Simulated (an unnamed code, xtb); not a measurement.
One start relaxed at several levels (xtb for GFN2-xTB, else the unnamed code in def2-TZVP with def2 ECPs; the unnamed code runs unrestricted): [W(O)2Cl2]+ (intended: bonds W1–O2, W1–O3, W1–Cl4, W1–Cl5), bond W1-Cl5 stretched by 0.9 A.

```xyz
5

W     -0.0814     0.2534    -0.1322
O      0.0808     0.3807    -1.7950
O      0.1368     1.6963     0.6910
Cl    -2.0625    -0.5183     0.3207
Cl     1.9263    -1.8121     0.9155
```
Charge +1, spin multiplicity 2.

The start has about Cs symmetry, which a relaxation tends to keep; saddle points are then followed down their imaginary modes, and whether a run stops on one can hang on numerical noise. Bonds are judged by distance (1.2 times the sum of covalent radii, 1.32 for bridging hydrogen, 1.5 where pieces are held stiffly; atoms across a flat four-ring of two O, N, S or halogen bridges, and doubly bridged s-block atoms, are not joined).

The multiplicity alone is fixed; the levels may sit in different spatial states.

```json
[
 {"level": "GFN2-xTB", "first stationary point": "minimum", "lowering from it (kcal/mol)": "0.0", "final structure": "same bonds", "point group": "C2v", "Cl–W bonds (Å)": "2.142", "O–W bonds (Å)": "1.696", "lowest mode (cm⁻¹)": "123", "rough cost (core-s, shared machine)": "-"},
 {"level": "PBE", "first stationary point": "minimum", "lowering from it (kcal/mol)": "0.0", "final structure": "same bonds", "point group": "C2v", "Cl–W bonds (Å)": "2.216", "O–W bonds (Å)": "1.751", "lowest mode (cm⁻¹)": "117", "rough cost (core-s, shared machine)": "400"},
 {"level": "PBE0", "first stationary point": "first-order saddle, 204i cm⁻¹", "lowering from it (kcal/mol)": "0.0", "final structure": "same bonds", "point group": "(withheld)", "Cl–W bonds (Å)": "(withheld)", "O–W bonds (Å)": "(withheld)", "lowest mode (cm⁻¹)": "(withheld)", "rough cost (core-s, shared machine)": "1000"}
]
```

Q: Estimate the withheld PBE0 entries.

A: 
- PBE0, point group: Cs
- PBE0, Cl–W bonds (Å): 2.190
- PBE0, O–W bonds (Å): 1.702 to 1.778
- PBE0, lowest mode (cm⁻¹): 120

Spin–orbit coupling is left out, which matters for heavy atoms. The multiplicity was held at 2; other spin states were not compared, and one may lie lower.
GFN2-xTB: This xTB method has no spin polarisation; the multiplicity only sets the occupations.
PBE: At the end point <S²> = 0.77.
PBE0: At the end point <S²> = 0.80.
